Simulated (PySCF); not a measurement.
## How methods differ on the excitation energy of At²⁺

At²⁺ [Xe] 4f14 5d10 6s2 6p3 (4S) → At²⁺ [Xe] 4f14 5d10 6s1 6p4 (4P), as a difference of total energies. All numbers are calculated (PySCF 2.14, scalar relativity by spin-free X2C-1e, in aug-cc-pwCVTZ-DK3 (11s10p8d5f1g, 125 functions)). Correlated levels: valence: [Xe] 4f14 5d10 frozen. The calculations carry no spin-orbit coupling.

| method | excitation energy (eV) |
| --- | --- |
| UHF | 13.629 |
| MP2 (valence) | 13.484 |
| SCS-MP2 (valence) | 13.454 |
| CCSD (valence) | 12.771 |
| CCSD(T) (valence) | 12.544 |

Task: How much does correlation contribute at CCSD(T) (valence)?

Result: 12.544 − (13.629) = -1.085 eV, measured against UHF.

Spin-orbit coupling is strong in these open shells (close to jj coupling). The scalar numbers leave it out and a first-order estimate fails, so it can dominate the gap to the real levels.

The coupled-cluster amplitudes are large for the upper state (T1 above 0.03 or a double amplitude above 0.15), so a single reference is strained.
